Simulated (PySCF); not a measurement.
The numbers are results of B3LYP-D3(BJ)/def2-TZVP (PySCF), not measurements. All species are isolated molecules in the gas phase. One relaxed conformer stands for a flexible species; it need not be the lowest. B3LYP has the VWN-RPA correlation part, as in Gaussian. Excitations are Tamm–Dancoff values on a coarser integration grid. The basis has no diffuse functions, so Rydberg states are missing or too high.

Reference species (SMILES): `CCN(C)C` (C–C–N–C torsion 65°) (neutral, multiplicity 1).

```json
{
 "T1 excitation (TDA)": "5.45 eV",
 "HOMO–LUMO gap": "6.51 eV"
}
```

Changed species: `CCC(C)C` (C–C–C–C torsion 173°) (X = isopropyl; the reference has X = dimethylamino).

Problem. Give the shifts of the T1 excitation (TDA) and HOMO–LUMO gap.

Solution. the T1 excitation (TDA) goes up by 2.86 eV, to 8.31 eV; the HOMO–LUMO gap rises by 2.97 eV, to 9.48 eV.
